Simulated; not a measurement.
Calculated with an electronic-structure code (gas phase, PBE0-D4/def2-TZVP geometries, no zero-point term in ΔE). CCSD(T)/CBS is the MP2 limit (def2-TZVPP, def2-QZVPP) plus CCSD(T) − MP2 in def2-TZVPP, frozen cores. This one scheme is used for every species. Functionals use def2-TZVPP. B3LYP here is the variant with VWN-RPA as its local correlation; programs differ in this. Each species was taken in one conformer, which may not be the lowest.

Reaction (cleavage of the Si–B bond): `BB[SiH2]C` + silanol → `C[SiH2]O[SiH3]` + `BB`

`BB[SiH2]C`:

Z-matrix (Å, degrees):
```
Si
B 1 2.029
C 1 1.879 2 111.8
H 1 1.495 2 105.0 3 -119.8
H 1 1.491 2 113.2 3 124.1
B 2 1.605 1 115.0 3 -130.7
H 2 1.197 1 115.2 3 49.4
H 3 1.092 1 110.6 2 -57.1
H 3 1.092 1 110.9 2 62.9
H 3 1.092 1 110.5 2 -177.4
H 6 1.201 2 122.8 1 -84.9
H 6 1.202 2 120.8 1 88.0
```

`O[SiH3]`:

```xyz
6

O    -0.525    0.970    0.653
Si    0.122   -0.373   -0.050
H    -0.541    1.779    0.141
H    -0.619   -0.758   -1.283
H     0.015   -1.451    0.959
H     1.549   -0.166   -0.420
```

`C[SiH2]O[SiH3]`:

```xyz
12

C     1.346    1.674   -0.445
Si   -0.307    0.868   -0.193
O    -0.080   -0.715    0.171
Si   -0.800   -2.134    0.532
H     1.956    1.603    0.459
H     1.220    2.732   -0.688
H     1.890    1.198   -1.264
H    -1.136    0.971   -1.426
H    -1.046    1.522    0.922
H     0.257   -3.154    0.736
H    -1.692   -2.561   -0.579
H    -1.608   -2.004    1.774
```

`BB`:

Cartesian coordinates in Å:
```
B -0.461 0.406 -0.534
B 0.461 -0.405 0.535
H -1.071 1.395 -0.232
H -0.574 0.051 -1.675
H 1.623 -0.152 0.697
H 0.021 -1.295 1.210
```

| level | ΔE (kJ/mol) | difference from CCSD(T)/CBS |
| --- | --- | --- |
| PBE-D4 | -90.7 | 28.1 |
| PBE0-D4 | -102.2 | 16.6 |
| B3LYP-D4 | -119.7 | -0.9 |
| CAM-B3LYP | -126.2 | -7.4 |
| LC-ωPBE | -112.4 | 6.4 |
| RPA@PBE/def2-TZVPP | -118.7 | 0.1 |
| SCS-MP2/def2-TZVPP | -130.5 | -11.7 |
| CCSD/def2-TZVPP | -123.3 | -4.5 |
| SCS-MP2/def2-QZVPP | -131.5 | -12.7 |
| HF/CBS(def2) | -154.2 | -35.4 |
| CCSD(T)/CBS | -118.8 | 0 |

Largest T1 diagnostic among the species: 0.013.

From BLYP to BHLYP (50 % exact exchange), in def2-TZVPP and without D4, ΔE moves by −22.5 kJ/mol. At CCSD(T), def2-SVP lies +6.7 kJ/mol from the extrapolated value and def2-TZVPP +0.5 kJ/mol.

CCSD(T)/CBS has its own doubt, a few kJ/mol and more with outer-core shells, so smaller differences from it don't rank the levels.

Wall times of runs on species here (6 to 12 atoms): PBE-D4/def2-TZVPP single point (4 runs), 0.8 to 6 s each on 2 threads; PBE0-D4/def2-TZVPP single point (4 runs), 0.75 to 6.5 s each on 2 threads; MP2/def2-QZVPP single point (3 runs), 3.2 to 37 s each on 2 threads; B3LYP-D4/def2-TZVPP single point (4 runs), 1 to 11 s each on 2 threads; CCSD(T)/def2-QZVPP single point, 23 s on one NVIDIA H100 GPU, with 2 threads; PBE0-D4/def2-TZVP vibrational analysis (4 runs), 17 s to 6.1 min each on 2 threads. The processor was Arm Neoverse V1 (where recorded). Some hosts and some GPUs were shared with other jobs. The program was a development build.
